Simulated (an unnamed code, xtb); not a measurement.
One start relaxed at several levels (xtb for GFN2-xTB, else the unnamed code in def2-TZVP with def2 ECPs; correlated levels with the program's default frozen cores; the unnamed code runs restricted): SbFCl2, start shape: pyramidal, angles summing to 284°.

```xyz
4

Sb     0.2733     0.6603     0.5563
F     -0.1365     1.2043    -1.2871
Cl    -1.7536    -0.6265     0.8302
Cl     1.6169    -1.2381    -0.0994
```
Charge 0, spin multiplicity 1.

MP2 started from a stationary point reached with PBE0/def2-TZVP with def2 ECPs. Bonds are judged by distance (1.2 times the sum of covalent radii, 1.32 for bridging hydrogen, 1.5 where pieces are held stiffly; atoms across a flat four-ring of two O, N, S or halogen bridges, and doubly bridged s-block atoms, are not joined).

```
level     first stationary point  lowering from it (kcal/mol)                                final structure  point group  Cl–Sb bonds (Å)  F–Sb bonds (Å)  lowest mode (cm⁻¹)  rough cost (core-s, shared machine)
--------  ----------------------  ---------------------------  ---------------------------------------------  -----------  ---------------  --------------  ------------------  -----------------------------------
GFN2-xTB                 minimum                          0.0  same bonds, pyramidal, angles summing to 279°           Cs   2.337 to 2.338           2.013                 104                                    -
PBE                      minimum                          0.0  same bonds, pyramidal, angles summing to 292°           Cs            2.357           1.930                 115                                   50
PBE0                     minimum                          0.0  same bonds, pyramidal, angles summing to 290°           Cs            2.328           1.899                 124                                   80
MP2                      minimum                          0.0  same bonds, pyramidal, angles summing to 289°           Cs            2.315           1.895                 130       200 (from a pre-relaxed start)
```
